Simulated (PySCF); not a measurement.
First SCF of a structure search on singlet CI₄, at a hand-made square planar geometry. PySCF input:

```python
from pyscf import gto, scf, dft
mol = gto.M(atom='''
C      0.000000     0.000000     0.000000
I      2.080000     0.000000     0.000000
I      0.000000     2.080000     0.000000
I     -2.080000     0.000000     0.000000
I     -0.000000    -2.080000     0.000000''',
    basis={'C': 'def2-SVP', 'I': 'def2-SVP'},
    ecp={'I': 'def2-SVP'},
    charge=0, spin=0)
mf = dft.RKS(mol, xc='B3LYP')
mf.grids.atom_grid = (50, 194)
aux = {'C': 'def2-universal-JKFIT', 'I': 'def2-universal-JKFIT'}
mf = mf.density_fit(auxbasis=aux)
mf.conv_tol = 1e-08
mf.diis_space = 10
mf.max_cycle = 60
mf.init_guess = 'huckel'
mf.verbose = 4
mf.kernel()
```

Excerpt of the output (cycles and frontier levels):

```
init E= -1227.30602411086
  HOMO = -0.352558068219387  LUMO = -0.347703779593992  gap/eV = 0.13209
cycle= 1 E= -1220.84393424002  delta_E= 6.46  |g|= 5.16  |ddm|= 6.37
  HOMO = 0.0636121771681983  LUMO = 0.23065795189476  gap/eV = 4.54555
cycle= 2 E= -1215.57508342458  delta_E= 5.27  |g|=  4.9  |ddm|=   14
  HOMO = -0.349043089978411  LUMO = -0.303151140801127  gap/eV = 1.24878
cycle= 3 E= -1227.49519169842  delta_E= -11.9  |g|= 2.19  |ddm|= 13.1
  HOMO = -0.230464068923974  LUMO = -0.177997240364929  gap/eV = 1.42770
cycle= 4 E= -1228.13563828015  delta_E= -0.64  |g|= 1.78  |ddm|= 2.53
  HOMO = -0.220668316412214  LUMO = -0.173249269456894  gap/eV = 1.29034
cycle= 5 E= -1228.73950745226  delta_E= -0.604  |g|= 0.827  |ddm|= 0.916
  HOMO = -0.169536348236603  LUMO = -0.156691163520836  gap/eV = 0.34954
cycle= 6 E= -1228.73286579711  delta_E= 0.00664  |g|= 0.818  |ddm|= 3.24
  HOMO = -0.169627366123317  LUMO = -0.160775015826778  gap/eV = 0.24088
cycle= 7 E= -1228.78918535282  delta_E= -0.0563  |g|= 0.697  |ddm|= 0.133
  HOMO = -0.180988915146548  LUMO = -0.166937477385897  gap/eV = 0.38236
cycle= 8 E= -1228.91810162123  delta_E= -0.129  |g|= 0.214  |ddm|= 0.485
  HOMO = -0.181680488108467  LUMO = -0.164653260053138  gap/eV = 0.46333
cycle= 9 E= -1228.93054368213  delta_E= -0.0124  |g|= 0.0112  |ddm|= 0.232
  HOMO = -0.182376179012294  LUMO = -0.167286762531681  gap/eV = 0.41060
cycle= 10 E= -1228.93057113053  delta_E= -2.74e-05  |g|= 0.000597  |ddm|= 0.0278
  HOMO = -0.182354909714221  LUMO = -0.167213395745016  gap/eV = 0.41202
cycle= 11 E= -1228.93057123335  delta_E= -1.03e-07  |g|= 2.23e-05  |ddm|= 0.00157
  HOMO = -0.182362188132604  LUMO = -0.167200624952308  gap/eV = 0.41257
cycle= 12 E= -1228.93057123357  delta_E= -2.22e-10  |g|= 3.77e-06  |ddm|= 6.37e-05
  HOMO = -0.182362079641388  LUMO = -0.167200990417797  gap/eV = 0.41255
Extra cycle  E= -1228.93057123355  delta_E= 1.36e-11  |g|= 9.05e-06  |ddm|= 1.37e-05
converged SCF energy = -1228.93057123355
```

This is not the lowest solution: a stability analysis within the same restricted form found one 19.3 kJ/mol lower, at -1228.93793 Eh.

The search for the lowest solution, with the stability check, took 13 s on 2 threads of a shared Intel Xeon 6975P-C (Granite Rapids) host, with 118 basis functions; the process peaked at 0.45 GiB.
